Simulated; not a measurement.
Values are calculated unless marked as measured or tabulated.
The actinium ion Ac6+, configuration [Hg] 6p3 (the NIST ground configuration).

Code: a radial shooting solver on a logarithmic mesh with Libxc functionals. Model: scalar-relativistic Kohn-Sham, r2SCAN, spin-polarised, spherical densities, finite nucleus; open shells are filled with parallel spins first (spin-orbit coupling, left out, can overturn this in heavy ions); meta-GGA in the generalised Kohn-Sham scheme; Fermi nuclear charge, rms radius 5.6697 fm.

Energy parts (eV):
| part | energy |
|---|---|
| total | -698977.56 |
| kinetic | 810607.34 |
| electron-nucleus | -1754250.10 |
| Hartree | 256726.70 |
| exchange-correlation | -12061.51 |

Orbitals (lengths in bohr, moments of r in powers of bohr; r(90%) holds 90 % of the orbital's charge):
| orbital | occ. | eigenvalue (eV) | <r^2> | <r> | r(90%) |
|---|---|---|---|---|---|
| 1s up | 1 | -107178.9 | 0.0002873 | 0.01433 | 0.0265 |
| 1s down | 1 | -107178.6 | 0.0002873 | 0.01433 | 0.0265 |
| 2s up | 1 | -19874.46 | 0.004310 | 0.06020 | 0.0939 |
| 2s down | 1 | -19874.42 | 0.004310 | 0.06020 | 0.0939 |
| 2p up | 3 | -16705.79 | 0.003792 | 0.05562 | 0.0909 |
| 2p down | 3 | -16705.67 | 0.003792 | 0.05562 | 0.0909 |
| 3s up | 1 | -5018.562 | 0.02757 | 0.1552 | 0.228 |
| 3s down | 1 | -5018.493 | 0.02757 | 0.1552 | 0.228 |
| 3p up | 3 | -4127.712 | 0.02924 | 0.1587 | 0.237 |
| 3p down | 3 | -4127.619 | 0.02924 | 0.1587 | 0.237 |
| 3d up | 5 | -3311.394 | 0.02433 | 0.1443 | 0.223 |
| 3d down | 5 | -3311.294 | 0.02433 | 0.1443 | 0.223 |
| 4s up | 1 | -1303.543 | 0.1285 | 0.3376 | 0.483 |
| 4s down | 1 | -1303.359 | 0.1285 | 0.3376 | 0.483 |
| 4p up | 3 | -1011.001 | 0.1488 | 0.3621 | 0.523 |
| 4p down | 3 | -1010.817 | 0.1488 | 0.3620 | 0.523 |
| 4d up | 5 | -700.9131 | 0.1637 | 0.3771 | 0.558 |
| 4d down | 5 | -700.7030 | 0.1636 | 0.3770 | 0.558 |
| 4f up | 7 | -367.8901 | 0.1687 | 0.3787 | 0.590 |
| 4f down | 7 | -367.6602 | 0.1686 | 0.3786 | 0.589 |
| 5s up | 1 | -330.3919 | 0.5712 | 0.7151 | 1.01 |
| 5s down | 1 | -329.8782 | 0.5723 | 0.7158 | 1.01 |
| 5p up | 3 | -242.0045 | 0.7246 | 0.8036 | 1.14 |
| 5p down | 3 | -241.6475 | 0.7240 | 0.8036 | 1.14 |
| 5d up | 5 | -144.5924 | 1.035 | 0.9547 | 1.39 |
| 5d down | 5 | -144.0060 | 1.019 | 0.9481 | 1.38 |
| 6s up | 1 | -101.8430 | 2.628 | 1.539 | 2.16 |
| 6s down | 1 | -97.7582 | 2.550 | 1.514 | 2.13 |
| 6p up | 3 | -78.2430 | 3.504 | 1.778 | 2.49 |
| 6p down | 0 | -73.3559 | 3.470 | 1.767 | 2.49 |

The highest occupied level is 6p up at -78.243 eV. Summed over all electrons, <r^2> = 37.10 bohr^2, which gives a Langevin (diamagnetic) susceptibility term of -29.4 x 10^-6 cm^3/mol. The electron density at the nucleus is 5.308e+06 e/bohr^3 (large components only).

Time and hardware: the run behind this took 0.25 s (wall time) on one thread (processor not recorded).
